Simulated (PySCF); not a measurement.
# A survey of ¹⁹F NMR shifts

PySCF 2.14 calculation with structure optimised with GFN2-xTB and shielding tensors at PBE0/pcSseg-1 (GIAO); one conformer, no relativistic terms, equivalent nuclei averaged, gas phase.

Shieldings were converted by a linear fit to measured shifts: ¹⁹F: δ = 146.13 − 0.903σ +14.6 on sp3 carbon (rms 6.0 ppm, 223 shifts, 7.0 ppm with the 5 outliers that the fit left out vs CFCl3, solution or neat liquid). A few per cent of atoms miss by over 2 rms, more outside the fitted compound classes.

Q: Give the ¹⁹F shifts of `C/C=C1/[SiH2][C@@H](CO)[C@H]1F`, `C=C(C)[Si@@H](C=O)[C@@H](C)F`, `F[C@@H]1CCC=C[C@H]1O[SiH3]`.

A: 
| compound | environment | δ (ppm) |
| --- | --- | --- |
| C/C=C1/[SiH2][C@@H](CO)[C@H]1F | fluorine on an sp3 carbon | -174.0 |
| C=C(C)[Si@@H](C=O)[C@@H](C)F | fluorine on an sp3 carbon | -221.9 |
| F[C@@H]1CCC=C[C@H]1O[SiH3] | fluorine on an sp3 carbon | -179.7 |

Q: Order these by ¹⁹F shift, lowest first.
A. CC(C)[SiH2]/C(F)=C/C=O
B. C=C1CO[C@@H](CF)C[SiH2]1
C. CC/C(F)=C1\CO[SiH2]C1
D. C[Si@@H]1C[C@@]12COC[C@@H]2F

A: B (-229.9 ppm, fluorine on an sp3 carbon), D (-174.3 ppm, fluorine on an sp3 carbon), C (-96.8 ppm, vinylic fluorine), A (-87.0 ppm, vinylic fluorine).

Run times: 7 timed runs behind this (PBE0/pcSseg-1 NMR shielding; inputs of 20 atoms) took 48 s to 1.7 min of wall time each (median 79 s), on one thread of Arm Neoverse N1 or Arm Neoverse V1. The hosts were shared, so the times are rough.
